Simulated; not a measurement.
The gradient vanishes at this geometry of [GeCl2]+ (point group C2v).

```xyz
3

Ge     0.0087    -0.0019     0.6845
Cl     1.1814     1.3598    -0.3536
Cl    -1.1902    -1.3579    -0.3309
```
Charge +1, spin multiplicity 2.

Problem. A frequency calculation with PBE0/def2-TZVP, unrestricted follows. What does it show?

Solution. Minimum. Modes (cm⁻¹): 134, 432, 494. No other multiplicity that converged ends lower. At this point <S²> = 0.76.
